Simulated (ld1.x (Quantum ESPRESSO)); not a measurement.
Pseudopotential generation for Np (Z = 93): RRKJ, BP86, scalar-relativistic.

neptunium, norm-conserving RRKJ (Kleinman–Bylander form), made with ld1.x (Quantum ESPRESSO) 7.5 (BP86, scalar-relativistic). Core [Xe] 4f14 5d10, reference 5f4 6s2 6p6 6d1 7s2 7p0. Waves: 6s (bound): rc 2.15 bohr; 6d (bound): rc 2.45 bohr; 5f (bound): rc 1.30 bohr; 6p (bound): rc 2.75 bohr. Local part: the p channel. Core correction: a·sin(br)/r model core inside 1.05 bohr.

Occupied shells without a wave of their own: 7s. They enter only through the test configuration that unscreens the potential, and ld1.x also counts them in the model core charge.

Poles of the logarithmic derivatives, all-electron (AE) and pseudo (PS). s: poles at -3.6, 2.5 (AE) and -3.6, -0.0, 4.1 (PS) Ry. p: poles at -1.5, 4.3 (AE) and -1.6, 3.1 (PS) Ry. d: poles at 0.9 (AE) and 0.8 (PS) Ry. f: poles at -0.2, 4.0 (AE) and -0.2, 4.1 (PS) Ry. Test radius 3.00 bohr.

- Configuration tests: no test is counted, since the test run did not reproduce the reference configuration

An occupied level of the Bessel-basis test differs from the generator's by 0.02 Ry, so cutoffs and ghosts were not judged. The potential misses its own reference levels by up to 3.9 eV, so it is not fit for use. ld1.x takes every shell without a wave as core, so the model core holds the 7s electrons as well and exchange and correlation see them twice. This cancels in the reference configuration, but the file is broken for other ones, and its errors say nothing about a proper core correction.

Run time: the run behind this took 7.3 s on one thread (processor not recorded).
